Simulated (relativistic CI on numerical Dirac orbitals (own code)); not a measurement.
Method of calculation: Dirac-Coulomb-Breit CI, separate exchange-only KLI orbitals for each configuration, model QED, unscaled Slater integrals (own radial code, finite nucleus).

Configuration list (outside the closed core [Ne]): 3s²3p⁶3d⁴, 3s²3p⁵3d⁵, 3s²3p⁴3d⁶, 3s3p⁶3d⁵, 3p⁶3d⁶, 3s3p⁵3d⁶, 3s²3p⁶3d³4s, 3s²3p⁶3d³4p, 3s²3p⁴3d⁵4s, 3s²3p⁶3d³4d, 3s²3p⁵3d⁴4s, 3s²3p⁶3d³4f, 3s²3p⁴3d⁵4p, 3s²3p⁶3d²4s², 3s²3p⁵3d⁴4p, 3s²3p⁶3d²4s4p, 3s²3p⁶3d²4s4d, 3s²3p⁶3d³5s, 3s²3p⁶3d²4p², 3s²3p⁵3d³4s², 3s3p⁶3d⁴4s, 3s²3p⁶3d³5p, 3s²3p⁶3d²4p4d, 3s²3p⁵3d³4s4p, 3s²3p⁶3d³5d, 3s²3p⁶3d³5g, 3p⁶3d⁵4s. Levels of other configurations are missing.

At this charge energies of transitions that change n are usually good to better than 1 %, and those within a shell (Δn = 0) to a few per cent.

Outline of the computed level scheme of Rg XC. Lowest level of each configuration: 3s²3p⁶3d⁴ ³P0 at 0.00 eV; 3s²3p⁵3d⁵ ³F°4 at 1001.75 eV.

Some strong electric-dipole decays among the lowest 45 levels: 3s²3p⁵3d⁵ ³D°1 → 3s²3p⁶3d⁴ ³P0 (1.0e+13 s⁻¹); 3s²3p⁵3d⁵ ³F°2 → 3s²3p⁶3d⁴ ⁵D1 (2.9e+11 s⁻¹); 3s²3p⁵3d⁵ ³F°3 → 3s²3p⁶3d⁴ ¹D2 (1.7e+11 s⁻¹); 3s²3p⁵3d⁵ ³D°1 → 3s²3p⁶3d⁴ ¹D2 (6.0e+10 s⁻¹); 3s²3p⁵3d⁵ ³F°2 → 3s²3p⁶3d⁴ ³F3 (4.9e+10 s⁻¹); 3s²3p⁵3d⁵ ³F°3 → 3s²3p⁶3d⁴ ³F3 (4.9e+10 s⁻¹); 3s²3p⁵3d⁵ ⁷P°4 → 3s²3p⁶3d⁴ ³F3 (4.5e+10 s⁻¹); 3s²3p⁵3d⁵ ³F°4 → 3s²3p⁶3d⁴ ¹G4 (4.3e+10 s⁻¹).

LS names give the leading component of a level, which can be under half, so a name can repeat, a term be missing and a line seem to break the LS rules.

Timing: the run behind this needed 13 s of wall time on one thread (processor not recorded).
